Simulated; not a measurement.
Input (B3LYP-D3(BJ)/def2-TZVP):

Input:
```yaml
crystal:
  periodic: [false, false, false]
  atoms:
    - {symbol: Li, position_ang: [-1.10022592, -0.95570306, -0.86586057]}
    - {symbol: O, position_ang: [0.24221999, 0.19720039, 0.19767964]}
    - {symbol: H, position_ang: [0.86099683, 0.72707461, 0.70684032]}
basis:
  gaussian:
    orbitals: def2-TZVP
hamiltonian:
  xc: b3lyp
  dispersion: d3bj
magnetization: {spin_polarized: true, initial_magnetization: 2}
relax: {f_tol: 0.002, max_steps: 150}
```

End of the output:

```
the calculation of the forces begins
reference -2265.95305971 eV, -83.2722390262 hartree; 7, 5 occupied and 44, 46 virtual orbitals, 324 factors
relax step  13: F+E_penalty+E_count = -2265.98450705 eV  Δ(F+E_penalty+E_count) = -1.127e-7 eV  max|allowed force component| = 4.961e-5 eV/Å  Δτ_max = 0.0001 Å  (32 SCF iters, accepted)
integrals: 0.01 GiB planned
324 factors; their error is unknown
mean field: 0.11 GiB planned
mean field evaluation 192: about -2265.9529 eV, gradient 1.9e-3 eV
mean field -2265.95286044 eV, -83.2722317033 hartree, gradient 4.3e-6 eV, S^2 2.002408; 2 other end points of the search recorded, 0 dependent functions left out
the calculation of the forces begins
reference -2265.95305971 eV, -83.2722390262 hartree; 7, 5 occupied and 44, 46 virtual orbitals, 324 factors
Total energy: -2265.98470632 eV, -83.2734020178 hartree
Atom 0 at    -1.012795    -0.895315    -0.615395 Å, force     0.000040     0.000037     0.000008 eV/Å
Atom 1 at     0.436816     0.406011    -0.162116 Å, force    -0.000050    -0.000044    -0.000018 eV/Å
Atom 2 at     0.578971     0.457876     0.816171 Å, force     0.000009     0.000008     0.000010 eV/Å
Dipole moment:     0.357512     0.311252     0.231235 e Å
```
